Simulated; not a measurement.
Z-matrix (Å, degrees):
```
C
N 1 1.461
H 1 1.094 2 110.6
H 1 1.096 2 112.4 3 120.7
H 1 1.095 2 111.0 3 -118.7
Si 2 1.730 1 116.0 3 166.6
Si 2 1.719 1 119.4 3 -21.0
H 6 1.491 2 111.6 1 59.9
H 6 1.483 2 108.5 1 -179.3
H 6 1.490 2 109.8 1 -58.6
O 7 1.648 2 116.0 1 -84.4
H 7 1.477 2 108.4 1 158.7
H 7 1.489 2 106.0 1 36.4
H 11 0.958 7 118.2 2 75.5
```

Total charge 0; spin multiplicity 1.

Problem. List the PBE0/def2-TZVPP orbital energies in eV. (Best estimate.)

Solution. The calculation gave: Occupied: -1802.98, -1802.64, -522.60, -391.07, -279.13, -145.19, -144.94, -99.86, -99.85, -99.84, -99.61, -99.60, -99.59, -28.06, -24.60, -18.90, -15.96, -15.00, -13.54, -12.53, -12.19, -11.78, -10.68, -10.12, -9.73, -9.65, -9.26, -8.87, -7.26. Lowest empty: 0.28, 0.72, 1.29, 1.66, 1.71, 1.91, 2.23, 2.56.
